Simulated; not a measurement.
All-electron atom: Si12+ in [He].

All-electron calculation, scalar-relativistic Kohn-Sham, OLYP, spin-polarised, spherical densities, point nucleus. Program: a radial shooting solver on a logarithmic mesh with Libxc functionals.

Energy parts (eV):
| part | energy |
|---|---|
| total | -5111.618 |
| kinetic | 5136.304 |
| electron-nucleus | -10480.436 |
| Hartree | 465.434 |
| exchange-correlation | -232.920 |

Orbitals (lengths in bohr, moments of r in powers of bohr):
1s: occ. 2; eigenvalue (eV) -2354.447; <r^4> 0.0006706; <1/r> 13.76

The highest occupied level is 1s at -2354.4 eV. The density falls to 0.001 e/bohr^3 at r = 0.53 bohr. For comparison, the ionisation energy in NIST's Atomic Spectra Database is 2437.7 eV (theoretical). In exact Kohn-Sham theory the highest level is minus the ionisation energy, but local and semilocal functionals leave it too shallow, through self-interaction and a potential that decays too fast; potentials with the right tail come closer.

Timing: the calculation behind this took 0.04 s of wall time on one thread of Intel Xeon Platinum 8559C. The host was shared with other jobs, which can slow a run.
